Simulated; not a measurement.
GaCl2(nPr) (C₃H₇Cl₂Ga), 13 atoms. Hardware: 4 threads of Arm Neoverse V1 on a shared host.

Correlated methods freeze 22 core orbitals; core or outer-core shells of Ga are correlated, in sets that lack core-valence functions.

**Question.** How many basis functions does each of these runs have, and roughly what does it cost? HF/STO-3G, charge 0 singlet, energy; PBE-D4/def2-TZVP, charge 0 singlet, energy and forces, from earlier orbitals; r2SCAN-D4/def2-TZVP, charge 0 singlet, energy, from earlier orbitals; PBE0-D4/def2-TZVP, charge 0 singlet, energy, from earlier orbitals; B3LYP-D4/def2-SVP, charge 0 singlet, relaxation, 5 steps; CCSD(T)/def2-SVP, charge 0 singlet, energy, from earlier orbitals; ωB97M-V/def2-TZVP, charge 0 singlet, energy, from earlier orbitals; HF/def2-TZVP, charge 0 singlet, energy, from earlier orbitals; MP2/def2-TZVP, charge 0 singlet, energy, from earlier orbitals; PBE0-D4/def2-SVP, charge 0 singlet, energy, from earlier orbitals; PBE-QIDH/def2-TZVP, charge 0 singlet, energy, from earlier orbitals; PBE-D4/def2-SVP, charge 0 singlet, energy, from earlier orbitals.

**Answer.** Other jobs shared the machine, so times can vary by a factor of up to 3. A dash marks memory too small to be measured apart from the calling script's.

```
                                                                         run  functions  fitting or Cholesky vectors  wall time  peak host memory (GiB)
                                         HF/STO-3G, charge 0 singlet, energy         58                          687      0.3 s                       –
            PBE-D4/def2-SVP, charge 0 singlet, energy, from earlier orbitals        145                         1625      1.7 s                       –
           PBE0-D4/def2-SVP, charge 0 singlet, energy, from earlier orbitals        145                         1441      2.6 s                       –
PBE-D4/def2-TZVP, charge 0 singlet, energy and forces, from earlier orbitals        257                         1728      3.8 s                       –
               HF/def2-TZVP, charge 0 singlet, energy, from earlier orbitals        257                         2133        4 s                       1
              MP2/def2-TZVP, charge 0 singlet, energy, from earlier orbitals        257                         1691        5 s                    0.69
          PBE0-D4/def2-TZVP, charge 0 singlet, energy, from earlier orbitals        257                         1797        6 s                    0.97
        r2SCAN-D4/def2-TZVP, charge 0 singlet, energy, from earlier orbitals        257                         1728      6.5 s                       –
         PBE-QIDH/def2-TZVP, charge 0 singlet, energy, from earlier orbitals        257                         1691        9 s                    0.74
                    B3LYP-D4/def2-SVP, charge 0 singlet, relaxation, 5 steps        145                         1552       13 s                       –
          ωB97M-V/def2-TZVP, charge 0 singlet, energy, from earlier orbitals        257                         1777       16 s                     1.2
           CCSD(T)/def2-SVP, charge 0 singlet, energy, from earlier orbitals        145                         1441       28 s                     1.1
```
